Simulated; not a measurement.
Excited configurations of the neptunium ion Np+: one electron is placed in a higher orbital outside [Rn] 5f5. The ground configuration is [Rn] 5f4 6d1 7s1. Method: scalar-relativistic Kohn-Sham, PBE, spin-polarised, spherical densities, finite nucleus; open shells are filled with parallel spins first (spin-orbit coupling, left out, can overturn this in heavy ions); Fermi nuclear charge, rms radius 5.7436 fm; computed with a radial shooting solver on a logarithmic mesh with Libxc functionals. Excitation = E - E(ground); binding = E(ion) - E, where the ion is the core of charge +2; n* = 2/sqrt(2 binding) in atomic units, and the quantum defect is n - n*.

| outer orbital | excitation (eV) | binding (eV) | n* | quantum defect | eigenvalue (eV) | <r> (bohr) |
|---|---|---|---|---|---|---|
| 6d | 0.054 | 9.985 | 2.335 | 3.665 | -6.654 | 3.129 |
| 6f | 6.428 | 3.612 | 3.882 | 2.118 | -2.606 | 8.615 |
| 7s | -1.856 | 11.896 | 2.139 | 4.861 | -9.233 | 3.773 |
| 7p | 2.061 | 7.979 | 2.612 | 4.388 | -6.092 | 5.029 |
| 7d | 5.341 | 4.699 | 3.403 | 3.597 | -3.599 | 7.788 |
| 7f | 7.590 | 2.450 | 4.713 | 2.287 | -1.865 | 14.67 |

The Delta-SCF ionisation energy is 10.040 eV (NIST Atomic Spectra Database: 11.5 eV, semi-empirical). Self-interaction in the functional shifts the binding energies and quantum defects, so they are the method's values and not measured ones. Open shells are spherical and high-spin; term and fine-structure splittings are not resolved. Spin-orbit splitting is averaged out at the scalar-relativistic level. A negative excitation energy means that this level of theory puts the configuration below the NIST ground configuration.

Timing: 8 timed runs behind this took 0.42 to 0.56 s of wall time each (median 0.46 s), on one thread (processor not recorded).
